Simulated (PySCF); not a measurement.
PySCF job for C₃H₁₀Si₃, SMILES [SiH3]C#C[SiH2][SiH2]C, PBE/def2-TZVP. Coordinates come from a PBE0-D3(BJ)/def2-SVP optimisation. This is a generated structure with no PubChem entry under its InChIKey; it may be hypothetical. The values are those of a single conformer.

```python
import numpy as np
from pyscf import gto, scf, dft, lo
from pyscf.data import radii

mol = gto.M(
    atom='''
    C    -2.19842996   -1.66111574   -0.50499053
    Si   -2.43287382   -0.14555409    0.58649234
    Si   -0.92106877    1.52663868   -0.07077932
    C     0.74038975    0.73764689   -0.11266009
    C     1.81005505    0.13972742   -0.12589447
    Si    3.41733436   -0.74245433   -0.14693905
    H    -2.42761087   -1.42457305   -1.55508209
    H    -2.85530375   -2.48382768   -0.18427667
    H    -1.15465506   -2.00642950   -0.45101696
    H    -3.83134866    0.38232804    0.48876714
    H    -2.16267145   -0.47573310    2.02139508
    H    -1.23644590    2.03857208   -1.44026765
    H    -0.89146398    2.68282619    0.87526004
    H     4.06948543   -0.61875039    1.18877477
    H     4.30202432   -0.14834277   -1.19054569
    H     3.18841585   -2.18444470   -0.45457320
    ''',
    basis='def2-TZVP',
    charge=0,
    spin=0,
    max_memory=1600,
    verbose=4,
)
mf = dft.RKS(mol, xc='pbe').density_fit(auxbasis='def2-universal-jkfit')
mf.grids.level = 3
mf.conv_tol = 1e-10
mf.max_cycle = 100
mf.kernel()
mf.analyze()

# [left out here: the lines that compute and print the populations, bond orders and multipoles]
```

It prints:

```
[...]
MO #261 energy= 11.2587539048759   occ= 0
MO #262 energy= 21.8968589075774   occ= 0
MO #263 energy= 22.0571814328457   occ= 0
MO #264 energy= 22.598975115384    occ= 0
 ** Mulliken pop on meta-lowdin orthogonal AOs  **
 ** Mulliken pop  **
pop of  0 C 1s            1.99985
pop of  0 C 2s            1.07952
pop of  0 C 3s            0.00159
pop of  0 C 4s            0.00211
pop of  0 C 5s            0.00014
pop of  0 C 2px           1.14549
pop of  0 C 2py           1.17649
pop of  0 C 2pz           1.15946
pop of  0 C 3px           0.00140
pop of  0 C 3py           0.00179
pop of  0 C 3pz           0.00134
pop of  0 C 4px           0.00039
pop of  0 C 4py           0.00022
pop of  0 C 4pz           0.00026
pop of  0 C 3dxy          0.00042
pop of  0 C 3dyz          0.00088
pop of  0 C 3dz^2         0.00043
pop of  0 C 3dxz          0.00048
pop of  0 C 3dx2-y2       0.00073
pop of  0 C 4dxy          0.00038
pop of  0 C 4dyz          0.00010
pop of  0 C 4dz^2         0.00043
pop of  0 C 4dxz          0.00009
pop of  0 C 4dx2-y2       0.00016
pop of  0 C 4f-3          0.00040
pop of  0 C 4f-2          0.00007
pop of  0 C 4f-1          0.00037
pop of  0 C 4f+0          0.00057
pop of  0 C 4f+1          0.00022
pop of  0 C 4f+2          0.00011
pop of  0 C 4f+3          0.00041
pop of  1 Si 1s           1.99998
pop of  1 Si 2s           1.99956
pop of  1 Si 3s           1.10335
pop of  1 Si 4s           0.00249
pop of  1 Si 5s           0.00026
pop of  1 Si 2px          1.99978
pop of  1 Si 2py          1.99978
pop of  1 Si 2pz          1.99978
pop of  1 Si 3px          0.85974
pop of  1 Si 3py          0.79458
pop of  1 Si 3pz          0.82700
pop of  1 Si 4px          0.00632
pop of  1 Si 4py          0.00618
pop of  1 Si 4pz          0.00647
pop of  1 Si 5px          0.00031
pop of  1 Si 5py          0.00062
pop of  1 Si 5pz          0.00049
pop of  1 Si 6px          0.00006
pop of  1 Si 6py          0.00009
pop of  1 Si 6pz          0.00009
pop of  1 Si 3dxy         0.00721
pop of  1 Si 3dyz         0.00416
pop of  1 Si 3dz^2        0.00682
pop of  1 Si 3dxz         0.00253
pop of  1 Si 3dx2-y2      0.00293
pop of  1 Si 4dxy         0.00124
pop of  1 Si 4dyz         0.00100
pop of  1 Si 4dz^2        0.00243
pop of  1 Si 4dxz         0.00031
pop of  1 Si 4dx2-y2      0.00167
pop of  1 Si 4f-3         0.00058
pop of  1 Si 4f-2         0.00013
pop of  1 Si 4f-1         0.00045
pop of  1 Si 4f+0         0.00061
pop of  1 Si 4f+1         0.00021
pop of  1 Si 4f+2         0.00018
pop of  1 Si 4f+3         0.00053
pop of  2 Si 1s           1.99998
pop of  2 Si 2s           1.99955
pop of  2 Si 3s           1.09158
pop of  2 Si 4s           0.00308
pop of  2 Si 5s           0.00030
pop of  2 Si 2px          1.99978
pop of  2 Si 2py          1.99979
pop of  2 Si 2pz          1.99979
pop of  2 Si 3px          0.75706
pop of  2 Si 3py          0.87233
pop of  2 Si 3pz          0.88233
pop of  2 Si 4px          0.00673
pop of  2 Si 4py          0.00728
pop of  2 Si 4pz          0.00737
pop of  2 Si 5px          0.00125
pop of  2 Si 5py          0.00044
pop of  2 Si 5pz          0.00034
pop of  2 Si 6px          0.00012
pop of  2 Si 6py          0.00007
pop of  2 Si 6pz          0.00007
pop of  2 Si 3dxy         0.00734
pop of  2 Si 3dyz         0.00598
pop of  2 Si 3dz^2        0.00550
pop of  2 Si 3dxz         0.00412
pop of  2 Si 3dx2-y2      0.00369
pop of  2 Si 4dxy         0.00084
pop of  2 Si 4dyz         0.00210
pop of  2 Si 4dz^2        0.00121
pop of  2 Si 4dxz         0.00051
pop of  2 Si 4dx2-y2      0.00161
pop of  2 Si 4f-3         0.00074
pop of  2 Si 4f-2         0.00020
pop of  2 Si 4f-1         0.00070
pop of  2 Si 4f+0         0.00048
pop of  2 Si 4f+1         0.00018
pop of  2 Si 4f+2         0.00023
pop of  2 Si 4f+3         0.00017
pop of  3 C 1s            1.99985
pop of  3 C 2s            1.08867
pop of  3 C 3s            0.00484
pop of  3 C 4s            0.00090
pop of  3 C 5s            0.00018
pop of  3 C 2px           1.13036
pop of  3 C 2py           1.02106
pop of  3 C 2pz           0.97382
pop of  3 C 3px           0.00318
pop of  3 C 3py           0.00234
pop of  3 C 3pz           0.00175
pop of  3 C 4px           0.00145
pop of  3 C 4py           0.00111
pop of  3 C 4pz           0.00058
pop of  3 C 3dxy          0.00203
pop of  3 C 3dyz          0.00008
pop of  3 C 3dz^2         0.00114
pop of  3 C 3dxz          0.00003
pop of  3 C 3dx2-y2       0.00103
pop of  3 C 4dxy          0.00033
pop of  3 C 4dyz          0.00009
pop of  3 C 4dz^2         0.00012
pop of  3 C 4dxz          0.00057
pop of  3 C 4dx2-y2       0.00051
pop of  3 C 4f-3          0.00166
pop of  3 C 4f-2          0.00016
pop of  3 C 4f-1          0.00024
pop of  3 C 4f+0          0.00015
pop of  3 C 4f+1          0.00081
pop of  3 C 4f+2          0.00010
pop of  3 C 4f+3          0.00041
pop of  4 C 1s            1.99985
pop of  4 C 2s            1.08361
pop of  4 C 3s            0.00477
pop of  4 C 4s            0.00114
pop of  4 C 5s            0.00020
pop of  4 C 2px           1.13730
pop of  4 C 2py           1.03565
pop of  4 C 2pz           0.97861
pop of  4 C 3px           0.00332
pop of  4 C 3py           0.00228
pop of  4 C 3pz           0.00169
pop of  4 C 4px           0.00178
pop of  4 C 4py           0.00088
pop of  4 C 4pz           0.00056
pop of  4 C 3dxy          0.00230
pop of  4 C 3dyz          0.00004
pop of  4 C 3dz^2         0.00112
pop of  4 C 3dxz          0.00003
pop of  4 C 3dx2-y2       0.00092
pop of  4 C 4dxy          0.00035
pop of  4 C 4dyz          0.00023
pop of  4 C 4dz^2         0.00010
pop of  4 C 4dxz          0.00041
pop of  4 C 4dx2-y2       0.00050
pop of  4 C 4f-3          0.00177
pop of  4 C 4f-2          0.00019
pop of  4 C 4f-1          0.00026
pop of  4 C 4f+0          0.00016
pop of  4 C 4f+1          0.00083
pop of  4 C 4f+2          0.00009
pop of  4 C 4f+3          0.00041
pop of  5 Si 1s           1.99998
pop of  5 Si 2s           1.99954
pop of  5 Si 3s           1.07018
pop of  5 Si 4s           0.00429
pop of  5 Si 5s           0.00030
pop of  5 Si 2px          1.99978
pop of  5 Si 2py          1.99979
pop of  5 Si 2pz          1.99979
pop of  5 Si 3px          0.73127
pop of  5 Si 3py          0.82136
pop of  5 Si 3pz          0.86316
pop of  5 Si 4px          0.00866
pop of  5 Si 4py          0.00932
pop of  5 Si 4pz          0.00961
pop of  5 Si 5px          0.00132
pop of  5 Si 5py          0.00064
pop of  5 Si 5pz          0.00033
pop of  5 Si 6px          0.00013
pop of  5 Si 6py          0.00009
pop of  5 Si 6pz          0.00007
pop of  5 Si 3dxy         0.00448
pop of  5 Si 3dyz         0.00299
pop of  5 Si 3dz^2        0.00510
pop of  5 Si 3dxz         0.00732
pop of  5 Si 3dx2-y2      0.00664
pop of  5 Si 4dxy         0.00094
pop of  5 Si 4dyz         0.00051
pop of  5 Si 4dz^2        0.00128
pop of  5 Si 4dxz         0.00177
pop of  5 Si 4dx2-y2      0.00149
pop of  5 Si 4f-3         0.00072
pop of  5 Si 4f-2         0.00019
pop of  5 Si 4f-1         0.00011
pop of  5 Si 4f+0         0.00021
pop of  5 Si 4f+1         0.00085
pop of  5 Si 4f+2         0.00007
pop of  5 Si 4f+3         0.00011
pop of  6 H 1s            0.85865
pop of  6 H 2s            0.00373
pop of  6 H 3s            0.00240
pop of  6 H 2px           0.00005
pop of  6 H 2py           0.00011
pop of  6 H 2pz           0.00050
pop of  7 H 1s            0.85685
pop of  7 H 2s            0.00380
pop of  7 H 3s            0.00239
pop of  7 H 2px           0.00019
pop of  7 H 2py           0.00037
pop of  7 H 2pz           0.00011
pop of  8 H 1s            0.85389
pop of  8 H 2s            0.00376
pop of  8 H 3s            0.00250
pop of  8 H 2px           0.00047
pop of  8 H 2py           0.00014
pop of  8 H 2pz           0.00006
pop of  9 H 1s            1.06866
pop of  9 H 2s            0.00291
pop of  9 H 3s            0.00054
pop of  9 H 2px           0.00255
pop of  9 H 2py           0.00036
pop of  9 H 2pz           0.00004
pop of  10 H 1s           1.06555
pop of  10 H 2s           0.00307
pop of  10 H 3s           0.00049
pop of  10 H 2px          0.00011
pop of  10 H 2py          0.00020
pop of  10 H 2pz          0.00261
pop of  11 H 1s           1.05520
pop of  11 H 2s           0.00344
pop of  11 H 3s           0.00060
pop of  11 H 2px          0.00017
pop of  11 H 2py          0.00035
pop of  11 H 2pz          0.00260
pop of  12 H 1s           1.05125
pop of  12 H 2s           0.00356
pop of  12 H 3s           0.00057
pop of  12 H 2px          0.00010
pop of  12 H 2py          0.00177
pop of  12 H 2pz          0.00126
pop of  13 H 1s           1.05981
pop of  13 H 2s           0.00361
pop of  13 H 3s           0.00061
pop of  13 H 2px          0.00062
pop of  13 H 2py          0.00007
pop of  13 H 2pz          0.00284
pop of  14 H 1s           1.06025
pop of  14 H 2s           0.00363
pop of  14 H 3s           0.00063
pop of  14 H 2px          0.00114
pop of  14 H 2py          0.00067
pop of  14 H 2pz          0.00174
pop of  15 H 1s           1.06248
pop of  15 H 2s           0.00349
pop of  15 H 3s           0.00063
pop of  15 H 2px          0.00022
pop of  15 H 2py          0.00315
pop of  15 H 2pz          0.00016
 [note: PySCF takes these on meta-Lowdin orbitals]
 ** Mulliken atomic charges  **
charge of    0C =     -0.57631
charge of    1Si =      0.36007
charge of    2Si =      0.33518
charge of    3C =     -0.23953
charge of    4C =     -0.26135
charge of    5Si =      0.44566
charge of    6H =      0.13456
charge of    7H =      0.13629
charge of    8H =      0.13917
charge of    9H =     -0.07506
charge of   10H =     -0.07204
charge of   11H =     -0.06237
charge of   12H =     -0.05852
charge of   13H =     -0.06756
charge of   14H =     -0.06805
charge of   15H =     -0.07014
Dipole moment(X, Y, Z, Debye): -0.41383, -0.84692, -0.32947
Mulliken charges [-0.4656  0.112   0.1315 -0.1619 -0.12    0.171   0.1388  0.1407  0.1498
 -0.0223 -0.017  -0.0106 -0.0094 -0.011  -0.0111 -0.0149] spin [0. 0. 0. 0. 0. 0. 0. 0. 0. 0. 0. 0. 0. 0. 0. 0.]
lowdin charges [-0.472   0.1561  0.1773 -0.1893 -0.2058  0.25    0.1337  0.1324  0.1364
 -0.0211 -0.0184 -0.0098 -0.0092 -0.0195 -0.0198 -0.0211] spin [0. 0. 0. 0. 0. 0. 0. 0. 0. 0. 0. 0. 0. 0. 0. 0.]
meta_lowdin charges [-0.5763  0.3601  0.3352 -0.2395 -0.2613  0.4457  0.1346  0.1363  0.1392
 -0.0751 -0.072  -0.0624 -0.0585 -0.0676 -0.0681 -0.0701] spin [0. 0. 0. 0. 0. 0. 0. 0. 0. 0. 0. 0. 0. 0. 0. 0.]
IAO charges [-0.7106  0.4594  0.4369 -0.2884 -0.3143  0.5864  0.1629  0.1646  0.1675
 -0.1006 -0.0972 -0.0885 -0.0842 -0.0969 -0.0974 -0.0996] spin [0. 0. 0. 0. 0. 0. 0. 0. 0. 0. 0. 0. 0. 0. 0. 0.]
bond order C1-Si2: Mayer 1.013, Wiberg (Lowdin) 1.268
bond order Si2-Si3: Mayer 0.942, Wiberg (Lowdin) 1.067
bond order Si2-C4: Mayer 0.025, Wiberg (Lowdin) 0.113
bond order Si3-C4: Mayer 1.061, Wiberg (Lowdin) 1.212
bond order Si3-C5: Mayer 0.085, Wiberg (Lowdin) 0.296
bond order C4-C5: Mayer 2.462, Wiberg (Lowdin) 2.793
bond order C4-Si6: Mayer 0.116, Wiberg (Lowdin) 0.305
bond order C5-Si6: Mayer 1.031, Wiberg (Lowdin) 1.244
bond order C1-H7: Mayer 0.945, Wiberg (Lowdin) 0.901
bond order C1-H8: Mayer 0.942, Wiberg (Lowdin) 0.899
bond order C1-H9: Mayer 0.943, Wiberg (Lowdin) 0.897
bond order Si2-H10: Mayer 0.932, Wiberg (Lowdin) 0.918
bond order Si2-H11: Mayer 0.933, Wiberg (Lowdin) 0.917
bond order Si3-H12: Mayer 0.917, Wiberg (Lowdin) 0.903
bond order Si3-H13: Mayer 0.918, Wiberg (Lowdin) 0.905
bond order Si6-H14: Mayer 0.934, Wiberg (Lowdin) 0.939
bond order Si6-H15: Mayer 0.934, Wiberg (Lowdin) 0.940
bond order Si6-H16: Mayer 0.933, Wiberg (Lowdin) 0.939
dipole / D [-0.4138 -0.8469 -0.3295] traceless quadrupole (Buckingham) / D A [[ 2.8311 -0.601   1.6163]
 [-0.601  -0.1054  0.4717]
 [ 1.6163  0.4717 -2.7257]]
ESP charges [-6.640e-01  4.167e-01 -2.680e-02 -6.690e-02 -1.320e-01  1.678e-01
  1.857e-01  1.844e-01  1.831e-01 -1.002e-01 -9.320e-02  9.500e-03
  5.000e-04 -1.990e-02 -2.090e-02 -2.380e-02]
```

The calculation finished and met its thresholds.
